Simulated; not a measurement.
Reactions of CH₅AlTe (`[CH3][AlH][TeH]`).

Calculated with an electronic-structure code (gas phase, PBE0-D4/def2-TZVP geometries, no zero-point term in ΔE). CCSD(T)/CBS adds triple-zeta CCSD(T) − MP2 to the extrapolated MP2 energy (def2 sets, frozen cores). This one scheme is used for every species. def2 core potentials past Kr. For As, Ge, In, Se, Te outer-core shells are correlated without core-valence functions, which leaves a few kJ/mol of doubt a bond. Scalar relativity is left out up to krypton. One conformer a species, not always the lowest.

Task: Order these by ΔE at CCSD(T)/CBS, lowest first. (Estimate.)
A. `[CH3][AlH][TeH]` + `C[BH][InH2]` → `[InH2][BH][TeH]` + `[CH3][AlH][CH3]`
B. `[CH3][AlH][TeH]` + `CC[AsH]N` → `N[AsH][TeH]` + `C[CH2][AlH][CH3]`
C. `[CH3][AlH][TeH]` + `CC[Si]S` → `C[CH2][AlH][TeH]` + `C[Si]S`
D. `[CH3][AlH][TeH]` + `C=C(C)Cl` → `[CH3][AlH][CH3]` + `C=C(Cl)[TeH]`
E. `[CH3][AlH][TeH]` + `[SiH3]C1O[SiH2]1` → `[TeH]C1O[SiH2]1` + `[CH3][AlH][SiH3]`
F. `[CH3][AlH][TeH]` + `F[SiH3]` → `F[SiH2][TeH]` + `[CH3][AlH2]`
G. `[CH3][AlH][TeH]` + `C=N[SiH2][GeH3]` → `C=N[SiH2][TeH]` + `[CH3][AlH][GeH3]`
H. `[CH3][AlH][TeH]` + `[SiH3][SeH]` → `[CH3][AlH][SiH2][SeH]` + H₂Te

Result: C (-0.04 eV), A (+0.35 eV), G (+0.44 eV), B (+0.63 eV), F (+0.74 eV), H (+1.28 eV), D (+1.50 eV), E (+1.58 eV).

Largest T1 diagnostic: 0.016, for `[InH2][BH][TeH]`.

Wall times of runs on species here (3 to 13 atoms): PBE0-D4/def2-TZVP relaxation (24 runs), 1.4 s to 3.3 min each; PBE0-D4/def2-TZVP vibrational analysis (19 runs), 1.5 s to 6.8 min each. They ran on 2 to 4 threads of various AMD EPYC, Arm Neoverse and Intel Xeon processors (where recorded). Some hosts were shared, and the program was a development build.
